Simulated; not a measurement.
Consider the formal exchange of groups at a B–N bond: `NB(N)F` + `CC/C=C/[SiH3]` → `NB(F)/C=C/[SiH3]` + `CCN`.

Isolated molecules relaxed with PBE0-D4/def2-TZVP; ΔE leaves out vibrations. CCSD(T)/CBS adds triple-zeta CCSD(T) − MP2 to the extrapolated MP2 energy (def2 sets, frozen cores). Double bonds are as drawn, so ΔE can hold a change between cis and trans. DFT in def2-TZVPP. Each species was taken in one conformer, which may not be the lowest.

```json
{"species": "`NB(N)F`", "PBE0-D4 energy (Eh)": "-236.60727"}
{"species": "`CC/C=C/[SiH3]`", "PBE0-D4 energy (Eh)": "-447.66508"}
{"species": "`NB(F)/C=C/[SiH3]`", "PBE0-D4 energy (Eh)": "-549.16148"}
{"species": "`CCN`", "PBE0-D4 energy (Eh)": "-135.06578"}
```

Task: Work out ΔE.

Result: ΔE = (-549.16148) + (-135.06578) − (-236.60727) − (-447.66508) = 0.04509 Eh = +1.23 eV. CCSD(T)/CBS gives +1.23 eV.

Largest T1 diagnostic among the species: 0.012.

From PBE to PBE0 (25 % exact exchange), in def2-TZVPP and without D4, ΔE moves by +0.06 eV.

Wall times of runs on species here: CCSD(T)/def2-TZVPP single point (4 runs), 19 s to 20 min each. They ran on 2 to 4 threads of Arm Neoverse V1 or Intel Xeon at 2.6 GHz (where recorded). Some shared hosts; development build.
